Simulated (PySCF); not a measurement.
From one molecule to another.

First species: C6H8Si.
SMILES: `C#C[SiH]1CC=CC1`

Second species: C5H5N2P.
SMILES with atom numbers: `[CH3:1][n:2]1[cH:3][p:4][c:5]([C:6]#[N:7])[cH:8]1` (hydrogens: H9, H10, H11 on C1; H12 on C3; H13 on C8)

Levels: B3LYP/def2-SVPD for HOMO energy, LUMO energy, HOMO–LUMO gap and static isotropic polarisability; TDDFT B3LYP/def2-SVPD for lowest singlet excitation; TDA B3LYP/def2-SVPD for lowest triplet excitation (Tamm–Dancoff). Geometries: GFN2-xTB. Each structure is a single optimised conformer of the isolated species, non-relativistic unless stated; the electronic structure was computed with PySCF and density fitting.

Values for the first species:

```
HOMO energy                              : -6.90 eV
LUMO energy                              : -0.25 eV
HOMO–LUMO gap                            : 6.65 eV
Lowest singlet excitation                : 5.86 eV
Lowest triplet excitation (Tamm–Dancoff) : 4.52 eV
Static isotropic polarisability          : 91.3 au
```

Problem. Estimate the same properties for the second species, and the change in each.

Solution. 
```tsv
property	first	second	second less first
HOMO energy	-6.90 eV	-6.87 eV	+0.03 eV
LUMO energy	-0.25 eV	-1.25 eV	-1.00 eV
HOMO–LUMO gap	6.65 eV	5.62 eV	-1.03 eV
lowest singlet excitation	5.86 eV	5.06 eV	-0.80 eV
lowest triplet excitation (Tamm–Dancoff)	4.52 eV	3.60 eV	-0.92 eV
static isotropic polarisability	91.3 au	95.0 au	+3.7 au
```

On the first: No computed singlet falls in the visible range (750 to 380 nm, 1.65 to 3.26 eV); S1 lies 2.60 eV above its blue end. S1 lies 0.79 eV below the HOMO–LUMO gap; its leading configuration is HOMO→LUMO, weight 0.99.

On the second: No computed singlet falls in the visible range (750 to 380 nm, 1.65 to 3.26 eV); S1 lies 1.80 eV above its blue end. The principal polarisabilities are 59.1, 96.9 and 128.9 au; their mean is the isotropic value.

Of two timed runs behind this (TDDFT B3LYP/def2-SVPD; inputs of 13 to 15 atoms), the shorter took 31 s of wall time and the longer 44 s, on one thread of Arm Neoverse V1. The hosts were shared with other jobs, which can slow a run.
